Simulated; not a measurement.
Trial structure: CH6OSi (intended: SMILES CO[SiH3]), torsions set: H4-C1-O2-Si3 = 60 deg, C1-O2-Si3-H7 = -120 deg.

```xyz
9

C      1.2694     0.1102     0.2121
O      0.3465     0.5174    -0.7667
Si    -1.2243    -0.0480    -0.3100
H      1.2982    -0.9988     0.3094
H      2.2813     0.4378    -0.1029
H      1.0597     0.5897     1.1951
H     -1.7573    -0.9422    -1.3497
H     -2.1280     1.1017    -0.1580
H     -1.1454    -0.7679     0.9707
```
Charge 0, spin multiplicity 1.

Question: Where does a relaxation with PBE0/def2-TZVP, restricted take it?

Answer: After 7 energy evaluations the energy has fallen by 21.39 kJ/mol and the intended bonds are there. The end point (Cs): first-order saddle, 131i cm⁻¹. The set torsions now read 59, -120°. The lowest imaginary mode moves mainly H7, H8, H9, H4, H6. The symmetry of the start probably held the run here.
Followed downhill from there, the structure relaxes by a further 5.05 kJ/mol and now the bonds are those of the previous point (now against before: another conformation, C–O–Si–H torsions 60/180° against 0/120/121°). The end point (Cs): minimum. The set torsions now read 61, -180°.

Final geometry:
Bond lengths (Å): C1–O2 1.408, C1–H4 1.096, C1–H5 1.091, C1–H6 1.096, O2–Si3 1.642, Si3–H7 1.481, Si3–H8 1.490, Si3–H9 1.490; angles (°): O2–C1–H4 111.5, O2–C1–H5 108.3, O2–C1–H6 111.5, H4–C1–H5 108.4, H4–C1–H6 108.5, H5–C1–H6 108.4, C1–O2–Si3 122.7, O2–Si3–H7 106.5, O2–Si3–H8 110.9, O2–Si3–H9 111.0, H7–Si3–H8 110.3, H7–Si3–H9 110.3, H8–Si3–H9 107.9.

Bonds are judged by distance (1.2 times the sum of covalent radii, 1.32 for bridging hydrogen, 1.5 where pieces are held stiffly; atoms across a flat four-ring of two O, N, S or halogen bridges, and doubly bridged s-block atoms, are not joined).
